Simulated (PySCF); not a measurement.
## What settings do to a single point of [Yb(H2O)5]3+

The sound run of [Yb(H2O)5]3+ (singlet in the valence; each metal's 4f electrons, 13 of them, lie in its core potential, out of spins and levels) uses PySCF 2.14.0, RKS PBE0, Yb lcecp-1-SVP with ECP59, O def2-SVP, H def2-SVP; non-relativistic Hamiltonian with scalar-relativistic core potentials where named; density fitting; no spin-orbit coupling, grid (50, 194), threshold 1e-8 Eh and 55 cycles, at the relaxed geometry:

```xyz
16

Yb   -0.0475    0.0000    0.0000
O    -0.6651   -0.0427    2.1752
H    -0.8614    0.7182    2.7603
H    -0.8002   -0.8241    2.7508
O    -0.6651    0.0428   -2.1752
H    -0.8614   -0.7181   -2.7603
H    -0.8001    0.8242   -2.7508
O     2.1904   -0.0001    0.0000
H     2.7954   -0.0004    0.7730
H     2.7954    0.0002   -0.7730
O    -0.5400    2.2220    0.0424
H     0.0875    2.9748    0.0838
H    -1.4205    2.6532    0.0213
O    -0.5401   -2.2219   -0.0424
H    -1.4207   -2.6531   -0.0213
H     0.0873   -2.9748   -0.0838
```

There Yb1 has a Mulliken charge of 1.50 e and the dipole about the centre of mass is 0.25 D. Each run below changes one thing and starts from free metal ions and neutral atoms unless it says otherwise; with 55 cycles, smearing, a level shift and second-order steps follow where DIIS fails, and their cycles count. Energy shifts count from the sound run. On f atoms grids over 110 angular points are at least (60, 302).

```tsv
change	outcome	cycles	energy shift (eV)	largest force component (eV/Å)	charge on Yb1 (e)	dipole about the centre of mass (D)
H13 put 0.8 Å from Yb1, limit 91 cycles	converged	13	34.94	105.11	1.56	5.57
start from a density of up to 30 smeared cycles (not counted)	converged	5	0.0000	0.02	1.50	0.25
charge changed by -3, spin kept, limit 57 cycles	refused	–	–	–	–	–
grid (30, 86)	converged	10	0.0850	0.17	1.49	0.24
```

(1) How does the run with this change end: threshold 0.001?

Unsound on purpose, so not properties of the compound: H13 put 0.8 Å from Yb1, limit 91 cycles.

Forces carry noise of the integration grid, about 0.01 to 0.03 eV/Å.

An lcecp potential fixes the number of 4f electrons, so in runs with it no electron can move into or out of that shell.

## Answers

(1) outcome converged, cycles 6, energy shift (eV) 0.0001, largest force component (eV/Å) 0.03, charge on Yb1 (e) 1.50, dipole about the centre of mass (D) 0.25.

Run times: 6 of the runs behind this (PySCF; inputs of 16 atoms) took 5.1 s to 3.2 min of wall time each (median 7 s), on 4 threads of Arm Neoverse V1. The hosts were shared, so the times are rough.
